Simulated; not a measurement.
Zero-point energy: PBE against PBE0 for 8 period-3 main-group species (kcal/mol; each level at its own relaxed geometries; where no basis is named, def2-TZVP; DFT functionals carry a dispersion term only where D3 is named).

```csv
species,quantity,PBE,PBE0,PBE − PBE0
"C3H12Si2 (SMILES CC(C)([SiH3])[SiH3]), singlet",harmonic zero-point energy,80.67,83.19,-2.51
"C2H9NSi (SMILES CCN[SiH3]), singlet",harmonic zero-point energy,65.38,67.46,-2.08
"CH8Si3 (SMILES C1[SiH2][SiH2][SiH2]1), singlet",harmonic zero-point energy,47.09,48.62,-1.54
"CH7ClSi2 (SMILES C[Si@H]([SiH3])Cl), singlet",harmonic zero-point energy,43.85,45.19,-1.35
"CH6Cl2Si2 (SMILES [SiH3][SiH2]C(Cl)Cl), singlet",harmonic zero-point energy,36.91,38.25,-1.34
"ClH5O2Si2 (SMILES O[Si](O)([SiH3])Cl), singlet",harmonic zero-point energy,33.62,34.84,-1.22
"H4Si3, [SiH]1=[SiH][SiH2]1 (C2v), singlet",harmonic zero-point energy,20.08,20.99,-0.91
"AlF(OH)2, singlet",harmonic zero-point energy,18.29,18.96,-0.67
```

Over these rows PBE lies above PBE0 in 0 and below it in 8. Mean signed difference -1.45 kcal/mol (median -1.34), mean absolute 1.45 kcal/mol. Range: -2.51 (C3H12Si2 (SMILES CC(C)([SiH3])[SiH3]), singlet) to -0.67 (AlF(OH)2, singlet); the mean absolute value is 3.2 % of the mean PBE0 value.

PBE0 is itself an approximate functional, so these are differences between two approximations. How the rows were picked: each rests on the lowest structure that PBE0 found for a species, here main-group singlets alone, and only if it has the bonds drawn (isomer and cluster sets apart). 305 such values of this class stand on points that pass the checks (modes over 15 cm⁻¹, clear bonding, no singlet with degenerate open orbitals and, where defined, T1 under 0.022 for singlets or 0.03 for open shells and <S²> within 0.1 of the pure value); species with a large T1 in CCSD(T) are not taken. For 292 of them PBE reaches like points (same bonds, angles within 12°, torsions within 30°, angle sums at three-coordinate atoms within 8°) that pass too; the other 13 are left out, so the spread may be understated. These 8, one a species, are a random draw from those not tabulated elsewhere. Differences are taken before rounding.
